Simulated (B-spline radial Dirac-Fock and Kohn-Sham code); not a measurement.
Level of theory: Dirac-Fock densities; a radial B-spline solver.

**Question.** This computed X-ray form factor belongs to an atom or ion in its tabulated ground configuration. Which?

```tsv
sin θ/λ (Å⁻¹)	f₀
0.04	43.967
0.05	43.948
0.07	43.899
0.08	43.868
0.11	43.751
0.21	43.102
0.43	40.427
2.19	15.214
3.48	9.309
```

**Answer.** At⁴¹⁺, with 44 electrons in [Kr] 4d8. f₀ tends to the number of electrons as s goes to zero, which the first rows give only roughly, and the rate of fall reflects the nuclear charge, 85.

**Question.** This computed X-ray form factor belongs to an atom or ion in its tabulated ground configuration. Which?

| sin θ/λ (Å⁻¹) | f₀ |
| --- | --- |
| 0.2 | 4.996 |
| 0.4 | 4.985 |
| 0.5 | 4.976 |
| 0.7 | 4.953 |
| 0.8 | 4.939 |
| 1.4 | 4.817 |
| 1.6 | 4.764 |
| 2.5 | 4.455 |
| 3.5 | 4.021 |

**Answer.** Rn⁸¹⁺, with 5 electrons in [He] 2s2 2p1. f₀ tends to the number of electrons as s goes to zero, which the first rows give only roughly, and the rate of fall reflects the nuclear charge, 86.
